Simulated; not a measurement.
An input meant for the cluster Te₂W (charge 0, singlet; with a point charge).

```yaml
crystal:
  periodic: [false, false, false]
  atoms:
    - {symbol: W, position_ang: [-0.385513, -0.853959, -0.011165]}
    - {symbol: Te, position_ang: [-1.595849, 1.234721, -0.016653]}
    - {symbol: Te, position_ang: [1.981362, -0.380772, 0.027818]}
basis:
  gaussian: {orbitals: def2-TZVP, point_charges: [{charge: 1.00, position_ang: [5.208, -0.332, -0.184]}]}
hamiltonian: {xc: {name: wB97X-D}, dispersion: d4, pseudopotentials: {relativity: scalar}}
output: {forces: true}
```

```sh
$ dft run in.yaml --threads 2 --pin off --events-out ev --progress --plain --max-ram 4352MiB
```

Shortened log:

```
Error: YAML parse error: error: line 9 column 19: hamiltonian.xc: no functional is named "wB97X-D"; the names, which are not case-sensitive, are SVWN5, SPW92, PBE, PBE0, PBEsol, revPBE, revPBE0, RPBE, rPW86-PBE, HSE06, wPBEh, LC-wPBE, HISS, HF, BLYP, B3LYP, B3LYP5, BHLYP, CAM-B3LYP, r2SCAN, r2SCANh, r2SCAN0, r2SCAN50, B97, wB97, wB97X, wB97X-V, B97M-V, wB97M-V, B2PLYP, B2GP-PLYP, PBE0-DH, PBE-QIDH
 7 | basis:
 8 |   gaussian: {orbitals: def2-TZVP, point_charges: [{charge: 1.00, position_ang: [5.2…
 9 | hamiltonian: {xc: {name: wB97X-D}, dispersion: d4, pseudopotentials: {relativity: s…
10 | output: {forces: true}
```

(1) What is wrong with this run?

## Answers

(1) The method's name isn't one that the program takes here. The input was rejected before any iteration.

Time and hardware: the calculation behind this (3 atoms in its input) lasted 0.05 s of wall time on 2 threads of AMD EPYC 9R14. The host was shared, and the program was a development build.
